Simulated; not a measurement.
The same molecule with X = F, Cl, Br. PBE0-D4/def2-TZVP geometries, multiplicity 1. Each molecule was computed in one conformer, which needn't be the lowest.

Scalar relativity is left out up to krypton.

```json
{"X": "F", "molecule": "`CCC(C)F`", "mean X–C bond length / Å": "1.397", "HOMO energy (B3LYP/def2-TZVPP) / eV": "-8.79", "HOMO–LUMO gap (ωB97M-V/def2-TZVPP) / eV": "14.05", "HOMO–LUMO gap (PBE0/def2-TZVPP) / eV": "10.26"}
{"X": "Cl", "molecule": "`CCC(C)Cl`", "mean X–C bond length / Å": "1.805", "HOMO energy (B3LYP/def2-TZVPP) / eV": "-7.97", "HOMO–LUMO gap (ωB97M-V/def2-TZVPP) / eV": "13.15", "HOMO–LUMO gap (PBE0/def2-TZVPP) / eV": "9.21"}
```

Give the row for X = Br, `CCC(C)Br`. (Best estimate.)

The program gave:
```json
{"X": "Br", "molecule": "`CCC(C)Br`", "mean X–C bond length / Å": "1.972", "HOMO energy (B3LYP/def2-TZVPP) / eV": "-7.49", "HOMO–LUMO gap (ωB97M-V/def2-TZVPP) / eV": "12.22", "HOMO–LUMO gap (PBE0/def2-TZVPP) / eV": "7.92"}
```

From F to Br the mean X–C bond length rises at each step, by 0.575 Å in all; the HOMO energy (B3LYP/def2-TZVPP) rises at each step, by 1.30 eV in all; the HOMO–LUMO gap (ωB97M-V/def2-TZVPP) falls at each step, by 1.83 eV in all; the HOMO–LUMO gap (PBE0/def2-TZVPP) falls at each step, by 2.34 eV in all. Bonds lengthen as the atom grows down the group.

B3LYP here is the variant with VWN-RPA as its local correlation; programs differ in this.

Spin–orbit coupling is left out; it splits and shifts lone-pair levels of the heavy atoms by tenths of an eV.

Positive LUMOs are unbound, so they and the gaps depend on the basis.

Wall-clock times of runs on species here (14 atoms): PBE0-D4/def2-TZVPP single point (3 runs), 3.1 to 4.4 s each on 2 to 4 threads, plus one NVIDIA H100 GPU for one of the runs; PBE0-D4/def2-TZVP vibrational analysis (3 runs), 2.5 to 3.2 min each on 2 to 4 threads, plus one NVIDIA H100 GPU for one of the runs. They ran on AMD EPYC 7R13 or Arm Neoverse V2 (where recorded). Some hosts and some GPUs were shared with other jobs. The program was a development build.
